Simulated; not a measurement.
`OC(F)O[SiH2]F` + `B[SiH2]O` → `B[SiH2]O[SiH2]F` + `OC(O)F`  (ligand exchange at the Si–O bond)

Gas-phase electronic energies from the program, PBE0-D4/def2-TZVP geometries. CBS: MP2 limit from def2 TZ/QZ plus the TZ coupled-cluster correction, frozen cores. Functionals use def2-TZVPP. B3LYP here is the variant with VWN-RPA as its local correlation; programs differ in this. One conformer a species, not always the lowest.

```tsv
level	ΔE (kJ/mol)	difference from CCSD(T)/CBS
r2SCAN-D4	-20.3	2.7
B3LYP-D4	-22.2	0.8
ωB97X-V	-20.9	2.1
ωB97M-V	-20.6	2.4
r2SCAN	-20.0	3.0
PBE0	-20.9	2.1
B3LYP	-20.4	2.6
MP2/def2-TZVPP	-22.1	0.9
SCS-MP2/def2-TZVPP	-23.1	-0.1
CCSD/def2-TZVPP	-23.8	-0.8
CCSD(T)/def2-TZVPP	-22.6	0.4
HF/def2-QZVPP	-28.7	-5.7
MP2/def2-QZVPP	-22.6	0.4
SCS-MP2/def2-QZVPP	-23.6	-0.6
HF/CBS(def2)	-28.8	-5.8
CCSD/CBS(def2)	-24.2	-1.2
CCSD(T)/CBS	-23.0	0
```

Largest T1 diagnostic among the species: 0.012.

From PBE to PBE0 (25 % exact exchange), in def2-TZVPP and without D4, ΔE moves by −3.5 kJ/mol. In def2-TZVPP, CCSD(T) changes the Hartree–Fock value by +5.4 kJ/mol (the triples alone add +1.2 kJ/mol) and MP2 changes it by +5.9 kJ/mol.

CCSD(T)/CBS has its own doubt, a few kJ/mol and more with outer-core shells, so smaller differences from it don't rank the levels.

Wall-clock times of runs on species here (7 to 11 atoms): PBE0-D4/def2-TZVPP single point (4 runs), 2 to 2.9 s each; CCSD(T)/def2-TZVPP single point (4 runs), 22 s to 2.6 min each. They ran on 2 to 4 threads of various Arm Neoverse and Intel Xeon processors. The hosts were shared, and the program was a development build.
